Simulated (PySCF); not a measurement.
From results back to the method.

Compound: CBr3F.
Atom-mapped SMILES: `[F:1][C:2]([Br:3])([Br:4])[Br:5]`

The closed-shell ground state was solved 5 times with PySCF (density fitting, gas phase), always in the pcSseg-2 basis (261 functions), with these functionals: B97-2, BHandHLYP, CAM-B3LYP, LC-wPBE and wB97X-D. Isolated species at its PBE0-D3(BJ)/def2-SVP geometry, gas phase. Relativistic effects, spin–orbit coupling among them, are left out although an element past zinc is present.

```json
{"row": "P", "total energy (Eh)": "-7860.9311", "HOMO (eV)": "-9.66", "LUMO (eV)": "-1.10", "dipole (D)": "0.49"}
{"row": "Q", "total energy (Eh)": "-7862.5768", "HOMO (eV)": "-8.08", "LUMO (eV)": "-2.32", "dipole (D)": "0.39"}
{"row": "R", "total energy (Eh)": "-7860.4736", "HOMO (eV)": "-9.49", "LUMO (eV)": "-1.21", "dipole (D)": "0.53"}
{"row": "S", "total energy (Eh)": "-7860.7265", "HOMO (eV)": "-10.16", "LUMO (eV)": "-0.41", "dipole (D)": "0.44"}
{"row": "T", "total energy (Eh)": "-7859.4491", "HOMO (eV)": "-11.07", "LUMO (eV)": "0.17", "dipole (D)": "0.46"}
```

Question: Which functional belongs to which row?

Answer: P = CAM-B3LYP, Q = B97-2, R = BHandHLYP, S = wB97X-D, T = LC-wPBE. By rising HOMO–LUMO gap: B97-2 (global hybrid, 21 % exact exchange) 5.76 eV; BHandHLYP (global hybrid, 50 % exact exchange) 8.28 eV; CAM-B3LYP (range-separated hybrid) 8.56 eV; wB97X-D (range-separated hybrid) 9.75 eV; LC-wPBE (range-separated hybrid) 11.24 eV. Total energies of different functionals aren't bounds to one another; each is stationary for its own functional.

Note: wB97X-D ran without an empirical dispersion term, which enters the total energy and its gradient alone.

Wall times with 5 atoms in the input: B97-2/pcSseg-2 NMR shielding, 43 s; BHandHLYP/pcSseg-2 NMR shielding, 43 s; CAM-B3LYP/pcSseg-2 NMR shielding, 60 s; wB97X-D/pcSseg-2 NMR shielding, 61 s; LC-wPBE/pcSseg-2 NMR shielding, 73 s. They ran on one thread of Intel Xeon Platinum 8375C. The times give a sense of scale, and aren't a controlled comparison. The hosts were shared with other jobs.
